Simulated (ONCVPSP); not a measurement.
# How hard is this erbium (Er) ONCV potential?

```json
{"Element": "Er (Z = 68)", "Generator": "ONCVPSP 4.0.1", "Type": "optimised norm-conserving Vanderbilt (ONCV)", "Functional": "LDA (Perdew-Wang 92)", "Relativity": "fully relativistic", "Frozen core": "[Kr] 4d10", "Valence charge": "22", "Reference configuration": "4f12 5s2 5p6 6s1 (charge +1)", "Partial waves": "5s+6s: rc 1.80 bohr, ncon 4, nbas 9, qcut 6.6 1/bohr, 3 projectors, debl 2.8 Ha; 5p: rc 2.00 bohr, ncon 3, nbas 7, qcut 8.3 1/bohr, 2 projectors, debl 3.2 Ha; d scattering state at 0.17 Ha: rc 2.00 bohr, ncon 4, nbas 7, qcut 5.6 1/bohr, 2 projectors, debl 0.5 Ha; 4f: rc 1.20 bohr, ncon 4, nbas 9, qcut 12.7 1/bohr, 3 projectors, debl 2.7 Ha", "Local potential": "polynomial inside 1.05 bohr (lpopt 5, dvloc0 -1 Ha)", "Core correction": "Teter function fitted to the true core (icmod 2), fcfact 0.25"}
```

Open shells are filled in proportion to 2j + 1.

In the d channel the program set the typed energies aside and used 0.050, 0.550 Ha (j = l + 1/2; the other j can differ).

Problem. For each optimised wave give the share of its norm inside rc, the residual kinetic energy above qcut (Ha) and the cutoffs (Ha) for errors of 10, 1, 0.1 and 0.01 mHa per electron.

Solution.

```
               wave  norm inside rc  residual KE  10 mHa  1 mHa  0.1 mHa  0.01 mHa
                 5s           0.898      6.6e-06    12.4   16.0     18.8      21.2
                 6s           0.050      3.4e-06     9.4   14.3     17.9      20.5
      s projector 3           0.078      4.2e-05    13.0   17.5     20.6      29.4
           5p j=3/2           0.821      1.7e-08    12.8   19.2     23.7      27.3
p projector 2 j=3/2           0.126      1.2e-08    13.1   20.4     24.7      28.1
           5p j=1/2           0.875      1.7e-08     7.8   18.6     23.4      27.1
p projector 2 j=1/2           0.150      1.5e-08     8.0   20.2     24.7      28.2
d projector 1 j=5/2           0.123      4.2e-07     5.8    8.8     11.3      13.3
d projector 2 j=5/2           0.103      7.4e-07     6.5    9.3     11.7      13.7
d projector 1 j=3/2           0.344      2.0e-06     7.0   10.0     12.5      14.4
d projector 2 j=3/2           0.101      1.8e-06     6.7    9.8     12.3      14.3
           4f j=7/2           0.827      4.8e-04    68.7   77.2    212.7     392.1
f projector 2 j=7/2           0.051      4.7e-04    66.1   77.1    139.6     285.0
f projector 3 j=7/2           0.066      1.9e-03    72.1   83.9    150.2     284.2
           4f j=5/2           0.839      4.9e-04    68.8   77.5    211.3     320.9
f projector 2 j=5/2           0.051      4.9e-04    66.2   77.2    142.1     286.4
f projector 3 j=5/2           0.067      2.0e-03    72.3   84.1    151.9     286.0
```

The occupied waves need 77 Ha and 213 Ha for 1 and 0.1 mHa. Note: no bound ghost flagged; GHOST(+) flagged for s at 30.1 eV, p3/2 at 165.1 eV, p1/2 at 178.2 eV. Tests left out (the all-electron energies of this program are off by 10 to 40 meV for near-neutral 4f atoms).

Run time: the ONCVPSP run behind this needed 8.7 s of wall time on one thread (processor not recorded).
